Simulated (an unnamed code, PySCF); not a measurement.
This singlet lies 1.11 eV below the relaxed triplet at the level frozen-core CCSD(T)/cc-pVTZ // B3LYP-D3(BJ)/def2-TZVP (unnamed code).

The numbers are results of PBE-D3(BJ)/def2-TZVP // B3LYP-D3(BJ)/def2-TZVP (PySCF 2.14.0), not measurements.

```python
import json, numpy as np
from pyscf import gto, dft
from fastk import lowrank_exchange
atoms = """
C      1.359442     0.108229    -0.165475
S      0.089060    -0.879857     0.056700
C     -1.355573    -0.146419     0.177739
H      1.278725     1.182257    -0.232237
H      2.315737    -0.381729    -0.244614
H     -2.195647    -0.804928     0.324262
H     -1.491744     0.922446     0.118621
"""
def scf(charge, spin, dm0=None):
    mol = gto.M(atom=atoms, basis='def2-tzvp', ecp={}, charge=charge, spin=spin, verbose=4, max_memory=1890)
    mf = dft.KS(mol, xc='pbe').density_fit(auxbasis="def2-universal-jkfit")
    mf.disp = 'd3bj'
    mf.grids.level = 3
    mf.conv_tol = 1e-8
    mf.max_cycle = 60
    mf.kernel(dm0)
    if not mf.converged:
        mf = mf.newton().run(mf.mo_coeff, mf.mo_occ).undo_soscf()
    return mf
mf = scf(0, 0)
lowrank_exchange(mf)  # same exchange matrices as the stock routine, built faster for response steps
e, occ = np.ravel(mf.mo_energy), np.ravel(mf.mo_occ)
ev = 27.211386245988
occupied, empty = np.sort(e[occ > 0]) * ev, np.sort(e[occ == 0]) * ev
print("highest occupied levels (eV):", np.round(occupied[-6:], 3))
print("lowest empty levels (eV):", np.round(empty[:6], 3))
res = dict(converged=bool(mf.converged), energy=mf.e_tot, dispersion=float(mf.get_dispersion()) if mf.do_disp() else 0.0, nlc=bool(mf.do_nlc()), nao=mf.mol.nao, cycles=mf.cycles,
           occupied=occupied[-8:].tolist(), empty=empty[:8].tolist(), dipole=mf.dip_moment().tolist(), s2=float(mf.spin_square()[0]),
           mulliken=mf.mulliken_pop(verbose=3)[1].tolist(), meta_lowdin=mf.mulliken_meta(verbose=3)[1].tolist())
mf.grids = dft.gen_grid.Grids(mf.mol).set(level=1).build()  # coarser grid for the response steps
res["stable_to_uks"] = bool(mf.stability(internal=False, external=True, return_status=True)[3])
json.dump(res, open("result.json", "w"))
```

Output (fastk is a local helper that only speeds up exchange builds; the second block of atomic charges is the meta-Löwdin one):

```
nuclear repulsion = 100.642620025106
number of shells = 51
number of NR pGTOs = 187
number of NR cGTOs = 123
basis = def2-tzvp
ecp = {}

******** <class 'pyscf.df.df_jk.DFRKS'> ********
method = DFRKS
initial guess = minao
damping factor = 0
level_shift factor = 0
DIIS = <class 'pyscf.scf.diis.CDIIS'>
diis_start_cycle = 1
diis_space = 8
diis_damp = 0
SCF conv_tol = 1e-08
SCF conv_tol_grad = None
SCF max_cycles = 60
direct_scf = False
XC library pyscf.dft.libxc version 7.1.2
    S. Lehtola, C. Steigemann, M. J. T. Oliveira, and M. A. L. Marques,  SoftwareX 7, 1–5 (2018)
XC functionals = pbe
    J. P. Perdew, K. Burke, and M. Ernzerhof,  Phys. Rev. Lett. 77, 3865 (1996)
    J. P. Perdew, K. Burke, and M. Ernzerhof,  Phys. Rev. Lett. 78, 1396 (1997)
    J. P. Perdew, K. Burke, and M. Ernzerhof,  Phys. Rev. Lett. 77, 3865 (1996)
    J. P. Perdew, K. Burke, and M. Ernzerhof,  Phys. Rev. Lett. 78, 1396 (1997)
radial grids:
    Treutler-Ahlrichs [JCP 102, 346 (1995); DOI:10.1063/1.469408] (M4) radial grids

becke partition: Becke, JCP 88, 2547 (1988); DOI:10.1063/1.454033
grids dens level: 3
symmetrized grids: False
small_rho_cutoff = 0
Initial guess from minao.
tot grids = 86352
Calc dispersion correction with DFTD3.
Parameters: xc=pbe, version=d3bj, atm=False
init E= -476.768327164684
  HOMO = -0.245022499498806  LUMO = -0.129363605828868  gap/eV = 3.14724
cycle= 1 E= -476.43621025146  delta_E= 0.332  |g|= 0.502  |ddm|= 2.05
  HOMO = -0.0956097069772852  LUMO = -0.0252924240226271  gap/eV = 1.91343
cycle= 2 E= -476.307645933324  delta_E= 0.129  |g|= 0.842  |ddm|= 0.922
  HOMO = -0.173437731645247  LUMO = -0.0704011650138767  gap/eV = 2.80377
cycle= 3 E= -476.496632327889  delta_E= -0.189  |g|= 0.0935  |ddm|= 0.618
  HOMO = -0.179421426929153  LUMO = -0.0808486707566232  gap/eV = 2.68230
cycle= 4 E= -476.499123501557  delta_E= -0.00249  |g|= 0.0312  |ddm|= 0.11
  HOMO = -0.176583526209978  LUMO = -0.0776548525908183  gap/eV = 2.69199
cycle= 5 E= -476.499372707283  delta_E= -0.000249  |g|= 0.00684  |ddm|= 0.0292
  HOMO = -0.176842358044812  LUMO = -0.077848233113837  gap/eV = 2.69377
cycle= 6 E= -476.499384456278  delta_E= -1.17e-05  |g|= 0.00109  |ddm|= 0.0053
  HOMO = -0.176773719690296  LUMO = -0.0777468147390437  gap/eV = 2.69466
cycle= 7 E= -476.49938476151  delta_E= -3.05e-07  |g|= 0.000341  |ddm|= 0.00113
  HOMO = -0.176775938663415  LUMO = -0.0777520607770903  gap/eV = 2.69458
cycle= 8 E= -476.499384700245  delta_E= 6.13e-08  |g|= 0.00055  |ddm|= 0.000733
  HOMO = -0.176777827697862  LUMO = -0.077756199828535  gap/eV = 2.69452
cycle= 9 E= -476.499384799124  delta_E= -9.89e-08  |g|= 2.39e-05  |ddm|= 0.000472
  HOMO = -0.176777532801193  LUMO = -0.0777557423184483  gap/eV = 2.69452
cycle= 10 E= -476.499384799277  delta_E= -1.53e-10  |g|= 1.6e-06  |ddm|= 1.89e-05
  HOMO = -0.176777492536019  LUMO = -0.0777555467979489  gap/eV = 2.69452
Extra cycle  E= -476.499384799279  delta_E= -1.71e-12  |g|= 3.07e-06  |ddm|= 3.64e-06
converged SCF energy = -476.499384799279
highest occupied levels (eV): [-11.504 -11.331  -9.835  -8.756  -7.976  -4.81 ]
lowest empty levels (eV): [-2.116  0.703  1.053  1.36   2.052  2.421]
Calc dispersion correction with DFTD3.
Parameters: xc=pbe, version=d3bj, atm=False
Dipole moment(X, Y, Z, Debye): -0.02876,  0.28386, -0.01675
 ** Mulliken atomic charges  **
charge of    0C =     -0.37774
charge of    1S =      0.18186
charge of    2C =     -0.37773
charge of    3H =      0.13872
charge of    4H =      0.14808
charge of    5H =      0.14808
charge of    6H =      0.13872
 ** Mulliken atomic charges  **
charge of    0C =     -0.58735
charge of    1S =      0.59312
charge of    2C =     -0.58736
charge of    3H =      0.13635
charge of    4H =      0.15445
charge of    5H =      0.15445
charge of    6H =      0.13635
tot grids = 26568
rhf_real2complex: lowest eigs of H = [0.36120065 0.36500267 0.36594866]
<class 'pyscf.df.df_jk.DFRKS'> wavefunction is stable in the real -> complex stability analysis
rhf_external: lowest eigs of H = [0.03976749 0.17959718 0.18536379]
<class 'pyscf.df.df_jk.DFRKS'> wavefunction is stable in the RHF/RKS -> UHF/UKS stability analysis
```

Cost: roughly 23 core-seconds.
